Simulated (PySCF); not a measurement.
Intended: dimethylamine (C$_{2}$H$_{7}$N), singlet, at a GFN2-xTB geometry, BLYP/STO-3G run with PySCF.

PySCF was given this input:
```python
from pyscf import gto, scf, dft

mol = gto.M(
    atom='''
C    -0.03569820   -0.19812946    1.20885066
N    -0.01154258    0.58084668   -0.01145657
C    -0.03127914   -0.24555833   -1.20023843
H     0.79495153   -0.91719079    1.28867119
H     0.00160531    0.47631350    2.06242479
H    -0.97233828   -0.75537051    1.24598034
H     0.81745163    1.16872016   -0.02150966
H     0.79960582   -0.96714418   -1.24864846
H     0.00920307    0.39476842   -2.07955436
H    -0.96781698   -0.80389660   -1.21884120
''',
    basis='sto-3g',
    verbose=3,
)

mf = dft.RKS(mol)
mf0 = mf
mf = mf0.density_fit(auxbasis='def2-universal-jkfit')
mf0.xc = 'blyp'
mf.kernel()
```

The log (banner, timings and long lists left out):

```
converged SCF energy = -132.240849630051
```

Task: Diagnose this run.

Result: xc was set on the first object after density_fit() had made a second one. The run ends without an error, but with the wrong result: -132.24085 Eh against -133.37649 Eh for the correct input (712.6 kcal/mol). Signs: functional in use LDA,VWN in place of blyp. Mend: set xc ahead of density_fit(), or drop density fitting as below; the -133.37649 Eh is from this input without density fitting.
```diff
 mf = dft.RKS(mol)
-mf0 = mf
-mf = mf0.density_fit(auxbasis='def2-universal-jkfit')
-mf0.xc = 'blyp'
+mf.xc = 'blyp'
 mf.kernel()
```
